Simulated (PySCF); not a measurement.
Computed with PySCF 2.14.0, delta-SCF UKS SCAN, pcX-2 on the ionised atom, pcseg-1 elsewhere, spin-free X2C. Geometries: GFN2-xTB; isolated species, one conformer each. Values against the vacuum level.

Problem. Order these sites by rising C 1s binding energy.
A. C3 in `[F:1][C@@H:2]1[CH2:3][C@@H:4]1[SH:5]`
B. C2 in `[CH3:1][C@@H:2]1[S:3][C@H:4]1[F:5]`
C. Carbon in `c1c[cH+]1`
D. Carbon in `CN` (CH5N)
E. C2 in `[CH3:1][C@@:2]1([F:3])[CH2:4][S:5]1`

Solution. A (291.05 eV), D (291.50 eV), B (291.92 eV), E (293.95 eV), C (300.49 eV).

The highest is bonded to 2 C (aromatic in the SMILES) and H in a species of charge +1, the lowest to 2 C and 2 H; the range is 9.44 eV.

Problem. Rank by computed N 1s binding energy, lowest first.
A. Nitrogen in `CN` (CH5N)
B. N2 in `[CH3:1][N:2]1[SiH2:3][NH:4][SiH2:5]1`
C. N1 in `[NH2:1][NH3+:2]`

Solution. B (403.42 eV), A (405.09 eV), C (413.43 eV).

From the lowest up, the atoms are bonded to: C and 2 Si (403.42); C and 2 H (405.09); N and 2 H in a species of charge +1 (413.43).

Cost: 7 timed runs behind this (inputs of 6 to 13 atoms) took 1.9 to 75 s of wall time each (median 34 s), on one thread of Arm Neoverse N1 or Arm Neoverse V2 (where recorded). Some hosts were shared, so the times are rough.
